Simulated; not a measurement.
One change: `[OH][GaH][CH2][AlH2]` becomes `C=N[CH2][GaH][OH]`.

PBE0-D4/def2-TZVP geometries, multiplicity 1. Each molecule was computed in one conformer, which needn't be the lowest.

Scalar relativity is left out up to krypton.

| property | `[OH][GaH][CH2][AlH2]` |
| --- | --- |
| LUMO energy (B3LYP/def2-TZVPP) / eV | -1.88 |
| HOMO energy (B3LYP/def2-TZVPP) / eV | -7.64 |
| size of the dipole moment (ωB97M-V/def2-TZVPP) / D | 2.16 |
| HOMO energy (PBE/def2-TZVPP) / eV | -6.66 |
| HOMO–LUMO gap (PBE0/def2-TZVPP) / eV | 6.21 |
| HOMO energy (ωB97M-V/def2-TZVPP) / eV | -10.03 |

(1) What does the change do to each property? (Best estimate.)

Results:

(1) Computed: 
```tsv
property	`C=N[CH2][GaH][OH]`	shift
LUMO energy (B3LYP/def2-TZVPP) / eV	-1.19	0.69
HOMO energy (B3LYP/def2-TZVPP) / eV	-7.25	0.39
size of the dipole moment (ωB97M-V/def2-TZVPP) / D	2.65	0.49
HOMO energy (PBE/def2-TZVPP) / eV	-6.05	0.61
HOMO–LUMO gap (PBE0/def2-TZVPP) / eV	6.55	0.34
HOMO energy (ωB97M-V/def2-TZVPP) / eV	-9.66	0.37
```

With PBE0 the HOMO rises by 0.42 eV and the LUMO rises by 0.76 eV, so the gap widens by about 0.34 eV. PBE moves the HOMO by 0.61 eV and ωB97M-V by 0.37 eV. Dipoles are sizes alone; their direction can turn.

B3LYP here is the variant with VWN-RPA as its local correlation; programs differ in this.

Positive LUMOs are unbound, so they and the gaps depend on the basis.

Wall times of runs on species here (10 to 11 atoms): PBE0-D4/def2-TZVPP single point (2 runs), 3.7 to 5 s each; wB97M-V/def2-TZVPP single point (2 runs), 14 to 19 s each; PBE0-D4/def2-TZVP relaxation (2 runs), 65 to 98 s each. They ran on 4 threads of Arm Neoverse N1 or Arm Neoverse V1. The hosts were shared, so the times are rough. The program was a development build.
